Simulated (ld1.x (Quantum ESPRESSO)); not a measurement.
# chromium: RRKJ pseudisation with PBEsol, fully relativistic reference atom.

Input for ld1.x (Quantum ESPRESSO) 7.5:

```
&input
   title='Cr', zed=24., rel=2, dft='PBESOL', iswitch=3,
   config='[Ar] 3d5 4s1 4p0', rel_dist='average',
   nld=5, rlderiv=2.70, eminld=-2.0, emaxld=5.0, deld=0.02
 /
 &inputp
   pseudotype=2, tm=.false., rho0=0.001, lloc=2,
   nlcc=.false.,
   file_pseudopw='Cr.UPF', file_wfcaegen='ae.wfc', file_wfcncgen='nc.wfc', file_beta='beta', file_chi='chi'
 /
3
4S  1  0   1.00   0.00  2.30  2.30  0.0
4P  2  1   0.00   0.00  2.50  2.50  0.0
3D  3  2   5.00   0.00  1.60  1.60  0.0
 &test
   configts(1)='3d5 4s1 4p0'
 /
```

Command:

```bash
ld1.x < Cr.in > Cr.out
```

The program printed (shortened: banner, matrices, multipoles, cross overlaps and the repeated all-electron block are left out):

```
[... start of the log left out ...]
     s(3S/3S) =  1.000000  <r> =   0.9026  <r2> =    0.9420  r(max) =   0.7764
     s(3P/3P) =  1.000000  <r> =   0.9605  <r2> =    1.0915  r(max) =   0.7961
     s(3P/3P) =  1.000000  <r> =   0.9697  <r2> =    1.1126  r(max) =   0.7961
     s(3D/3D) =  1.000000  <r> =   1.5080  <r2> =    3.2808  r(max) =   0.8369
     s(3D/3D) =  1.000000  <r> =   1.5197  <r2> =    3.3385  r(max) =   0.8369
     s(4S/4S) =  1.000000  <r> =   3.4164  <r2> =   13.6179  r(max) =   2.7441
     s(4P/4P) =  1.000000  <r> =   5.1622  <r2> =   32.2305  r(max) =   3.8457
     s(4P/4P) =  1.000000  <r> =   5.2168  <r2> =   32.9157  r(max) =   3.8940

     ------------------------ End of All-electron run ------------------------

     --------------------- Generating NC pseudopotential ---------------------

      Generating local pot.: lloc=2, j= 1.50, matching radius rcloc =   1.6000

      Generating local pot.: lloc=2, j= 2.50, matching radius rcloc =   1.6000

     Fully relativistic calculation: |psi|^2

     Wfc 4S LC norm =  0.99997743 SC norm =  0.00002047 missing  0.00000210

     Wfc 4P LC norm =  0.99999023 SC norm =  0.00000940 missing  0.00000037

     Wfc 4P LC norm =  0.99999042 SC norm =  0.00000686 missing  0.00000271
     Message from routine compute phi:
     negative determinant

      ld=   0.283271 f2ae  0.418150 faenor  0.191764
           0        1184        1183   99.180970837213650

 %%%%%%%%%%%%%%%%%%%%%%%%%%%%%%%%%%%%%%%%%%%%%%%%%%%%%%%%%%%%%%%%%%%%%%%%%%%%%%
     Error in routine compute_chi (1):
     n is too large
 %%%%%%%%%%%%%%%%%%%%%%%%%%%%%%%%%%%%%%%%%%%%%%%%%%%%%%%%%%%%%%%%%%%%%%%%%%%%%%

     stopping ...
```

The run stopped because the Bessel-function wave could not be built (negative determinant in compute_phi), and the routine for χ then failed on it.

The run took about 0.13 s on one core of a shared server CPU.
